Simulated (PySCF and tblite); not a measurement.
Results of a calculation; reference values are marked as such.
C₅H₇FO, numbered as in [F:1][CH2:2][C:3]1=[CH:4][O:5][CH2:6][CH2:7]1.

Conformers came from 60 starts (ETKDG, MMFF94s, GFN2-xTB); geometries are GFN2-xTB. Energies: PBE0-D3(BJ)/pcSseg-1 (IEF-PCM, benzene), with GFN2-xTB thermal terms (modes under about 100 cm⁻¹ blended into free rotors). Symmetry numbers and mirror images are counted. Conformers within 3 kcal/mol (GFN2-xTB free energy) were kept, 3 at most. (PySCF 2.14, tblite 0.8.)

Torsions listed: F1–C2–C3–C7. The 5-ring runs over atoms 3–4–5–6–7. Of a mirror pair one member is shown.

| conformer | shape | symmetry |
| --- | --- | --- |
| 1 | 5-ring flat; 179° | Cs |
| 2 | 5-ring flat; 69° | C1 (pair) |

Task: Which of these conformers is the most populated at 298.15 K, and with what share?

Result: Conformer 2, about 97 %.

Task: Give the DFT energies and free energies relative to the lowest, and all weights.

Result: 
| conformer | shape | E(DFT) kcal/mol | G(298.15 K) kcal/mol | weight % |
| --- | --- | --- | --- | --- |
| 1 | 5-ring flat; 179° | 1.73 | 1.98 | 3.4 |
| 2 | 5-ring flat; 69° | 0.00 | 0.00 | 96.6 |

Task: How does its share change from 250 K to 373.15 K?

Result: From 98 % to 94 %; the mixing entropy goes from 1.55 to 1.74 cal/(mol K).

The minima are those of GFN2-xTB; planar forms about aryl–S or allylic bonds may be saddles in DFT.


Conformer gaps in pcSseg-1 on xTB geometries can be 2 kcal/mol off for S=O, P=O and other polar bonds.

The run behind this (14 atoms in its input) took 1.7 min of wall time on one thread of Intel Xeon 6975P-C. The host was shared with other jobs, which can slow a run.
